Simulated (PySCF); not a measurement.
GaH₅O₃, neutral, multiplicity 1.

```xyz
9

Ga     0.3118     0.3660     0.0000
H      1.7438     0.9819     0.0000
O     -0.7261     0.2313     1.4834
H     -0.4451     0.7337     2.2521
O     -0.7261     0.2313    -1.4834
H     -0.4451     0.7337    -2.2521
O      0.2283    -1.7470     0.0000
H     -0.3641    -1.7592    -0.7748
H     -0.3641    -1.7592     0.7748
```
Charge 0, spin multiplicity 1.

Geometry optimised at PBE0-D3(BJ)/def2-SVP. The structure was generated by enumeration; whether it is a known compound was not checked. The values are those of a single conformer.

Level of theory: PySCF with HF/pcSseg-1. Non-relativistic, no solvent.

Q: Give the absolute GIAO shielding of each atom: isotropic value and principal components (ppm). (The exact figures need the calculation; the answer reports its results.)

A: 
```tsv
atom	σ(iso)	σ11	σ22	σ33	span
Ga1	1704.5	1503.7	1726.6	1883.2	379.6
H2	27.6	21.6	21.8	39.4	17.8
O3	321.1	285.1	334.8	343.5	58.4
H4	30.7	21.8	23.9	46.5	24.7
O5	321.1	285.1	334.8	343.5	58.4
H6	30.7	21.8	23.9	46.5	24.7
O7	281.7	230.7	302.5	311.8	81.2
H8	27.0	17.4	25.4	38.3	20.8
H9	27.0	17.4	25.4	38.3	20.8
```
